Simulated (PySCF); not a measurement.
Intended: CH7O2PSi, singlet, at a GFN2-xTB geometry, CASSCF(4,6)/6-31G in PySCF.

Here is a job for PySCF.
```python
from pyscf import gto, scf, mcscf
import numpy

mol = gto.M(
    atom='''
C     2.016590    0.036914   -0.490209
Si    0.235041    0.249180    0.137208
O    -0.440548    1.655457   -0.348820
O     0.406900    0.184246    1.761508
P    -1.345556   -1.186452   -0.543143
H     2.381909   -0.966559   -0.301666
H     2.082551    0.221911   -1.557841
H     2.683971    0.727934    0.015065
H    -0.035171    2.493263   -0.137840
H    -0.352104    0.100143    2.333159
H    -1.188716   -0.919380   -1.888396
H    -0.510036   -2.288163   -0.596501
''',
    basis='6-31g',
    charge=0,
    spin=0,
    verbose=3,
)

mf = scf.RHF(mol)
mf.kernel()
mc = mcscf.CASSCF(mf, 68, 4)
mc.fix_spin_(ss=0.0)
mc.kernel()
occ = numpy.linalg.eigvalsh(mc.fcisolver.make_rdm1(mc.ci, mc.ncas, mc.nelecas))[::-1]
ss = mc.fcisolver.spin_square(mc.ci, mc.ncas, mc.nelecas)[0]
print('natural occupations', occ.round(4), ' <S^2>', round(ss, 4))
```

It wrote (shortened):

```
converged SCF energy = -821.225790673821
Traceback (most recent call last):
  File "input.py", line 29, in <module>
  File "site-packages/pyscf/mcscf/mc1step.py", line 870, in kernel
  File "site-packages/pyscf/mcscf/casci.py", line 878, in check_sanity
AssertionError
```

Find the mistake and give the fix.

The active space reaches past the basis. The run stops with an error: `AssertionError`. Mend: 6 orbitals.
```diff
 mf.kernel()
-mc = mcscf.CASSCF(mf, 68, 4)
+mc = mcscf.CASSCF(mf, 6, 4)
 mc.fix_spin_(ss=0.0)
```
The mended run converges to -821.25842 Eh.
